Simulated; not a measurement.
An input meant for Cu(NCMe)(NH2) (C₂H₅CuN₂) (charge 0, singlet; atoms displaced at random, 0.15 Å in each coordinate).

```yaml
crystal:
  periodic: [false, false, false]
  atoms:
    - {symbol: Cu, position_ang: [-0.129422, 0.223162, -1.704615]}
    - {symbol: N, position_ang: [-0.102852, -0.012278, 0.311728]}
    - {symbol: C, position_ang: [-0.082668, 0.131694, 1.099732]}
    - {symbol: C, position_ang: [-0.143917, -0.027103, 3.061468]}
    - {symbol: H, position_ang: [0.088362, 1.182030, 3.113033]}
    - {symbol: H, position_ang: [0.974441, -0.397003, 3.065260]}
    - {symbol: H, position_ang: [-0.746651, -0.644497, 3.067892]}
    - {symbol: N, position_ang: [-0.105749, 0.810188, -3.369529]}
    - {symbol: H, position_ang: [0.728863, -0.069539, -4.009321]}
    - {symbol: H, position_ang: [-1.037071, -0.227309, -3.991090]}
basis:
  gaussian: {orbitals: 6-31G}
magnetization: {spin_polarized: true, initial_magnetization: 8}
hamiltonian: {xc: {name: wPBEh}}
scf: {lower_state_search: off}
output: {forces: true}
```

```sh
$ dft run in.yaml --threads 4 --pin off --events-out ev --progress --plain --max-ram 3916MiB
```

Output, abridged:

```
Functional definition: wPBEh
964 factors; integrals over basis functions are off by at most 3.7e-4 eV
112 factors; integrals over basis functions are off by at most 1.8e-6 eV
mean field evaluation 1: about -49620.2576 eV, gradient 1.4e2 eV
mean field evaluation 2: about -49275.4340 eV, gradient 2.9e2 eV
mean field evaluation 4: about -49412.5444 eV, gradient 1.5e2 eV
mean field evaluation 8: about -49707.4945 eV, gradient 1.7e1 eV
mean field evaluation 16: about -49709.0130 eV, gradient 4.6e-1 eV
mean field evaluation 32: about -49709.0237 eV, gradient 8.0e-2 eV
mean field -49709.02374598 eV, -1826.7729286782 hartree, gradient 4.4e-6 eV, S^2 20.014652; 0 other end points of the search recorded, 0 dependent functions left out
reference -49709.02379944 eV, -1826.7729306427 hartree; 34, 26 occupied and 41, 49 virtual orbitals, 964 factors
Total energy: -49709.02379944 eV, -1826.7729306427 hartree
Atom 0 at    -0.129422     0.223162    -1.704615 Å, force    -0.191980    -1.061950     2.341071 eV/Å
Atom 1 at    -0.102852    -0.012278     0.311728 Å, force    -4.484538   -27.166587  -153.534030 eV/Å
Atom 2 at    -0.082668     0.131694     1.099732 Å, force     4.410419    29.296833   148.246445 eV/Å
Atom 3 at    -0.143917    -0.027103     3.061468 Å, force    16.180060    12.081340     6.021822 eV/Å
Atom 4 at     0.088362     1.182030     3.113033 Å, force    -2.013464    -2.879646    -0.838246 eV/Å
Atom 5 at     0.974441    -0.397003     3.065260 Å, force    -2.325525     0.043151     0.216782 eV/Å
Atom 6 at    -0.746651    -0.644497     3.067892 Å, force   -11.935943   -10.543761    -0.075093 eV/Å
Atom 7 at    -0.105749     0.810188    -3.369529 Å, force     2.581601     3.599113     1.624207 eV/Å
Atom 8 at     0.728863    -0.069539    -4.009321 Å, force     0.724364    -0.250707    -1.749047 eV/Å
Atom 9 at    -1.037071    -0.227309    -3.991090 Å, force    -2.944993    -3.117786    -2.253911 eV/Å
Dipole moment:    -0.057053     0.432187     1.570244 e Å
Checks for a lower state left out: stability, starts, cluster_reference, orbital_swaps, neighbouring_geometries, increment
```

In this input the spin is set far too high (8 unpaired electrons typed, 0 in the singlet as meant). Self-consistency was reached. The result belongs to that input, not to the species as meant.

The 6-31G sets use Cartesian d functions.

Run time: the calculation behind this (10 atoms in its input) needed 3.6 s of wall time on 4 threads of Arm Neoverse V1. The host was shared, so the time is rough. The program was a development build.
